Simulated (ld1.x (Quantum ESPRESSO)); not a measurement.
**How hard is this Tb PAW potential?**

```json
{
 "Element": "Tb (Z = 65)",
 "Generator": "ld1.x (Quantum ESPRESSO) 7.5",
 "Type": "PAW",
 "Functional": "PBE",
 "Relativity": "scalar-relativistic",
 "Frozen core": "[Kr] 4d10",
 "Valence charge": "19",
 "Reference configuration": "4f9 5s2 5p6 5d0 6s0 6p0 (charge +2)",
 "Partial waves": "5s (bound): rcut 2.00, rcutus 2.60 bohr; 6s (bound, empty): rcut 2.00, rcutus 2.60 bohr; 5p (bound): rcut 2.00, rcutus 2.30 bohr; 6p (bound, empty): rcut 2.00, rcutus 2.30 bohr; 5d (bound, empty): rcut 2.55, rcutus 3.40 bohr; 5d channel at 2.4 Ry: rcut 2.55, rcutus 3.40 bohr; 4f (bound): rcut 0.95, rcutus 1.00 bohr; 4f channel at -0.9 Ry: rcut 0.95, rcutus 1.00 bohr",
 "Local potential": "all-electron potential smoothed inside 2.60 bohr (lloc = -2)",
 "Core correction": "Bessel-smoothed model core inside 0.70 bohr",
 "Augmentation charge": "BESSEL, radius 0.80 bohr"
}
```

The pseudo-atom Hamiltonian at the reference potential is diagonalised in spherical Bessel functions j_l(qr) that vanish at 20 bohr, with q² up to the cutoff. All-electron valence levels (Ry): 5s -4.5144, 6s -1.0534, 5p -2.8438, 6p -0.7392, 5d -0.9987, 4f -1.2365.

Task: How do the lowest levels (Ry) of each channel move with the cutoff, and are there ghosts?

Result:

```csv
cutoff (Ry),s #1,s #2,s #3,p #1,p #2,d #1,d #2,f #1,Σ f·Δε (mRy)
8,-4.5132,-1.0055,-0.4156,-2.7885,-0.6992,-0.9980,-0.3824,-0.2939,8818.6
18,-4.5143,-1.0531,-0.4305,-2.8434,-0.7333,-0.9987,-0.3826,-0.2971,8458.3
35,-4.5144,-1.0534,-0.4306,-2.8437,-0.7391,-0.9987,-0.3827,-0.2999,8431.0
55,-4.5144,-1.0534,-0.4306,-2.8438,-0.7392,-0.9987,-0.3827,-0.3101,8338.8
90,-4.5144,-1.0534,-0.4306,-2.8438,-0.7392,-0.9987,-0.3827,-0.9996,2133.1
140,-4.5144,-1.0534,-0.4306,-2.8438,-0.7392,-0.9987,-0.3827,-1.2335,28.0
230,-4.5144,-1.0534,-0.4306,-2.8438,-0.7392,-0.9987,-0.3827,-1.2364,2.3
400,-4.5144,-1.0534,-0.4306,-2.8438,-0.7392,-0.9987,-0.3827,-1.2366,0.0
```

Result: no extra level below or beside the all-electron valence levels (s, p, d, f tested); 10 mRy is reached at 200 Ry and 1 mRy at 300 Ry.

Test run stopped at test 1 of 7 (negative rho).

The calculation behind this took 1.6 s on one thread (processor not recorded).
